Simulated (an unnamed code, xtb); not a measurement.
Ranking isomers of C2H3Au

4 gas-phase structures of C2H3Au, found in a search over its isomers (lower ones may exist). Each was relaxed with GFN2-xTB:

A. a singlet given by its coordinates
B. `C[C][Au]`, a singlet
C. `C=[CH][Au]`, a singlet
D. a singlet given by its coordinates

A (Å):

```yaml
atoms:
  - { symbol: C, position_ang: [-0.3045, -0.7865, 0.0736] }
  - { symbol: C, position_ang: [-0.9208, 0.1848, -0.3203] }
  - { symbol: Au, position_ang: [1.1943, 0.5844, -0.7824] }
  - { symbol: H, position_ang: [0.0358, -1.7010, 0.4728] }
  - { symbol: H, position_ang: [-1.6271, 0.9219, -0.5853] }
  - { symbol: H, position_ang: [2.4312, 1.1924, -1.2334] }
```

Close contacts (Å): C1–C2 1.22, C1–Au3 2.20, C2–Au3 2.20, C1–H4 1.05, C2–H5 1.05, Au3–H6 1.45.

D (Å):

```xyz
6

C     0.1467   -0.0438   -0.0521
C     1.1871   -0.2260    0.6816
Au   -1.1030    1.2583   -0.6647
H     1.6361   -1.2049    0.7717
H    -1.6346    2.6196   -0.7235
H     1.6918    0.5478    1.2456
```

Close contacts (Å): C1–C2 1.29, C1–Au3 1.91, C2–H4 1.08, C2–H6 1.08, Au3–H5 1.46.

Q: Estimate their order in r2SCAN-D4/def2-SVP energy at these geometries, lowest first.

A: Calculated order at r2SCAN-D4/def2-SVP: C (0.0), A (25.6), D (40.9), B (57.5) kcal/mol.

Energies above the lowest of each column, in kcal/mol; the last columns are at PBE0-D3(BJ)/def2-SVP geometries and were run for some of them only (a dash: not run or not comparable):

```json
{"structure": "C", "GFN2-xTB": "0.0", "r2SCAN-D4/def2-SVP": "0.0", "PBE0-D3(BJ)/def2-SVP": "0.0", "CCSD(T)/def2-TZVPP": "0.0"}
{"structure": "A", "GFN2-xTB": "4.8", "r2SCAN-D4/def2-SVP": "25.6", "PBE0-D3(BJ)/def2-SVP": "22.6", "CCSD(T)/def2-TZVPP": "15.3"}
{"structure": "D", "GFN2-xTB": "30.2", "r2SCAN-D4/def2-SVP": "40.9", "PBE0-D3(BJ)/def2-SVP": "39.8", "CCSD(T)/def2-TZVPP": "34.9"}
{"structure": "B", "GFN2-xTB": "63.1", "r2SCAN-D4/def2-SVP": "57.5", "PBE0-D3(BJ)/def2-SVP": "–", "CCSD(T)/def2-TZVPP": "–"}
```

Every level run on C puts it lowest or level with the lowest. Frequencies (PBE0-D3(BJ)/def2-SVP) were run for A, C, D alone. Large T1 diagnostics make some coupled-cluster values less sure. Atoms past krypton carry core potentials in the def2 sets, without spin–orbit terms.

Over these structures GFN2-xTB departs from r2SCAN-D4/def2-SVP by 9.3 kcal/mol on average once a common shift is removed. The r2SCAN-D4/def2-SVP energy: about 2 s on a shared host (unnamed code).

Hardware for the timed runs behind this: one thread of Arm Neoverse V1. The machines were shared, and the unnamed code was a development build.
